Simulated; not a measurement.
Ni+, 27 electrons, occupied as [Ne] 3s1.5 3p6 3d9.5 (fractional occupations, a model configuration). Method: Dirac Kohn-Sham, BLYP, spin-unpolarised, spherical densities, finite nucleus; open shells fill j = l - 1/2 first; Fermi nuclear charge, rms radius 3.7757 fm; computed with a radial shooting solver on a logarithmic mesh with Libxc functionals.

Unscreened Slater integrals over Kohn-Sham orbitals (cm^-1). Large and small components are both included. Empty in this configuration: 4s1/2.

integral,value
"F0(3d5/2,3d5/2)",195830
"F2(3d5/2,3d5/2)",86857
"F4(3d5/2,3d5/2)",53370
"F0(3d5/2,3d3/2)",196620
"F2(3d5/2,3d3/2)",87242
"G2(3d5/2,3d3/2)",87165
"G4(3d5/2,3d3/2)",53569
"F0(3d5/2,3p3/2)",220130
"F2(3d5/2,3p3/2)",100870
"G1(3d5/2,3p3/2)",124740
"G3(3d5/2,3p3/2)",74874
"F0(3d5/2,3p1/2)",221420
"G3(3d5/2,3p1/2)",75200
"F0(3d5/2,4s1/2)",93876
"G2(3d5/2,4s1/2)",12743
"F0(3d3/2,3d3/2)",197410
"F2(3d3/2,3d3/2)",87633
"F0(3d3/2,3p3/2)",221120
"F2(3d3/2,3p3/2)",101420
"G1(3d3/2,3p3/2)",125370
"G3(3d3/2,3p3/2)",75276
"F0(3d3/2,3p1/2)",222410
"G1(3d3/2,3p1/2)",126120
"F0(3d3/2,4s1/2)",93974
"G2(3d3/2,4s1/2)",12545
"F0(3p3/2,3p3/2)",252390
"F2(3p3/2,3p3/2)",125580
"F0(3p3/2,3p1/2)",254070
"G2(3p3/2,3p1/2)",126300
"F0(3p3/2,4s1/2)",96715
"G1(3p3/2,4s1/2)",5124.1
"F0(3p1/2,3p1/2)",255790
"F0(3p1/2,4s1/2)",96810
"G1(3p1/2,4s1/2)",5042.0
"F0(4s1/2,4s1/2)",74493

Timing: the calculation behind this needed 0.08 s (wall time) on one thread (processor not recorded).
